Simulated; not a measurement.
Reactions of `CB(C)N`.

Isolated molecules relaxed with PBE0-D4/def2-TZVP; ΔE leaves out vibrations. CBS: MP2 limit from def2 TZ/QZ plus the TZ coupled-cluster correction, frozen cores. This one scheme is used for every species. Each species was taken in one conformer, which may not be the lowest.

Order these by ΔE at CCSD(T)/CBS, lowest first. (Best estimate.)
A. `CB(C)N` + `CN[Si](N)(F)F` → `CN[Si](F)(F)NC` + `CBN`
B. `CB(C)N` + H₂S → `CB(C)S` + NH₃
C. `CB(C)N` + NH₃ → `CB(N)N` + CH₄
D. `CB(C)N` + H–F → `CB(C)F` + NH₃
E. `CB(C)N` + H₂O → `CB(N)O` + CH₄

E (-27.6 kcal/mol), C (-21.1 kcal/mol), D (-4.5 kcal/mol), B (+9.2 kcal/mol), A (+20.1 kcal/mol).

Largest T1 diagnostic: 0.012, for `CB(C)S`.

Wall times of runs on species here: PBE0-D4/def2-TZVP vibrational analysis (11 runs), 0.8 s to 3.2 min each. They ran on 2 to 4 threads of AMD EPYC 7R13 or Arm Neoverse V2 (where recorded). Some shared hosts; development build.
